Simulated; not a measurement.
Species: the ytterbium ion Yb2+. Configuration: [Xe] 4f14. All-electron calculation, scalar-relativistic Kohn-Sham, BLYP, spin-polarised, spherical densities, point nucleus. Program: a radial shooting solver on a logarithmic mesh with Libxc functionals.

Unscreened Slater integrals over Kohn-Sham orbitals (hartree). They are taken over the spin-up orbitals.

\begin{tabular}{lr}
integral & value \\ \hline
F0(4f,4f) & 1.2166 \\
F2(4f,4f) & 0.56062 \\
F4(4f,4f) & 0.34857 \\
F6(4f,4f) & 0.24992 \\
F0(4f,5p) & 0.75109 \\
F2(4f,5p) & 0.25092 \\
G2(4f,5p) & 0.13564 \\
G4(4f,5p) & 0.10242 \\
F0(4f,5s) & 0.86103 \\
G3(4f,5s) & 0.16113 \\
F0(4f,4d) & 1.3813 \\
F2(4f,4d) & 0.64947 \\
F4(4f,4d) & 0.41202 \\
G1(4f,4d) & 0.75858 \\
G3(4f,4d) & 0.47569 \\
G5(4f,4d) & 0.33610 \\
F0(5p,5p) & 0.62513 \\
F2(5p,5p) & 0.33450 \\
F0(5p,5s) & 0.67629 \\
G1(5p,5s) & 0.44614 \\
F0(5p,4d) & 0.79061 \\
F2(5p,4d) & 0.20762 \\
G1(5p,4d) & 0.055566 \\
G3(5p,4d) & 0.054006 \\
F0(5s,5s) & 0.74571 \\
F0(5s,4d) & 0.91927 \\
G2(5s,4d) & 0.092386 \\
F0(4d,4d) & 1.6082 \\
F2(4d,4d) & 0.81571 \\
F4(4d,4d) & 0.54536 \\
\end{tabular}

Cost: the run behind this needed 0.43 s (wall time) on one thread (processor not recorded).
